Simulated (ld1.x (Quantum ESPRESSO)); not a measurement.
**einsteinium: ultrasoft pseudisation with PBEsol, fully relativistic reference atom.**

The input file (ld1.x (Quantum ESPRESSO) 7.5):

```
&input
   title='Es', zed=99., rel=2, dft='PBESOL', iswitch=3,
   config='[Rn] 5f10 6d1 7s1.5 7p0', rel_dist='average',
   nld=5, rlderiv=3.05, eminld=-7.0, emaxld=5.0, deld=0.02
 /
 &inputp
   pseudotype=3, tm=.true., lloc=-1, rcloc=1.30,
   nlcc=.true., rcore=1.40,
   which_augfun='PSQ', rmatch_augfun=1.45,
   file_pseudopw='Es.UPF', file_wfcaegen='ae.wfc', file_wfcncgen='nc.wfc', file_beta='beta', file_chi='chi', file_wfcusgen='us.wfc'
 /
6
6S  1  0   2.00   0.00  1.60  1.70  0.0
7S  2  0   1.50   0.00  1.60  1.70  0.0
6P  2  1   6.00   0.00  2.45  2.80  0.0
7P  3  1   0.00   0.00  2.45  2.80  0.0
6D  3  2   1.00   0.00  1.90  2.40  0.0
6D  3  2   0.00   0.45  1.90  2.40  0.0
 &test
   configts(1)='6s2 6p6 6d1 7s1.5 7p0'
 /
```

Command:

```bash
ld1.x < Es.in > Es.out
```

Resulting log (shortened: banner, matrices, multipoles, cross overlaps and the repeated all-electron block are left out):

```
[... start of the log left out ...]

     Wfc 6S LC norm =  0.99960067 SC norm =  0.00039932 missing  0.00000001

     Wfc 7S LC norm =  0.99995268 SC norm =  0.00004508 missing  0.00000225

     Wfc 6P LC norm =  0.99967995 SC norm =  0.00032002 missing  0.00000003

     Wfc 6P LC norm =  0.99977624 SC norm =  0.00022344 missing  0.00000033

     Wfc 7P LC norm =  0.99997263 SC norm =  0.00002705 missing  0.00000031

     Wfc 7P LC norm =  0.99998017 SC norm =  0.00001716 missing  0.00000267

     Wfc 6D LC norm =  0.99992266 SC norm =  0.00007729 missing  0.00000005

     Wfc 6D LC norm =  0.99993494 SC norm =  0.00006069 missing  0.00000436
      Wfc-us  6S rcutus= 1.699  Estimated cut-off energy=    18.35 Ry
      Wfc-us  7S rcutus= 1.699  Estimated cut-off energy=    33.52 Ry
      Wfc-us  6P rcutus= 2.801  Estimated cut-off energy=    11.46 Ry
      Wfc-us  6P rcutus= 2.801  Estimated cut-off energy=    11.04 Ry
      Wfc-us  7P rcutus= 2.801  Estimated cut-off energy=     8.76 Ry
      Wfc-us  7P rcutus= 2.801  Estimated cut-off energy=    20.57 Ry
      Wfc-us  6D rcutus= 2.411  Estimated cut-off energy=    19.38 Ry
      Wfc-us  6D rcutus= 2.411  Estimated cut-off energy=    19.23 Ry
      Wfc-us  6D rcutus= 2.411  Estimated cut-off energy=    21.85 Ry
      Wfc-us  6D rcutus= 2.411  Estimated cut-off energy=    21.19 Ry

     Q pseudized with Bessel functions
     Expected ecutrho=     181.5296 due to l1=  2   l2=  2

 %%%%%%%%%%%%%%%%%%%%%%%%%%%%%%%%%%%%%%%%%%%%%%%%%%%%%%%%%%%%%%%%%%%%%%%%%%%%%%
     Error in routine chargeps (1):
     negative rho
 %%%%%%%%%%%%%%%%%%%%%%%%%%%%%%%%%%%%%%%%%%%%%%%%%%%%%%%%%%%%%%%%%%%%%%%%%%%%%%

     stopping ...
```

The run stopped because the spherical valence density built from the smooth waves and the augmentation charge turned negative at some radius.

The run took about 0.84 s on one core of a shared server CPU.
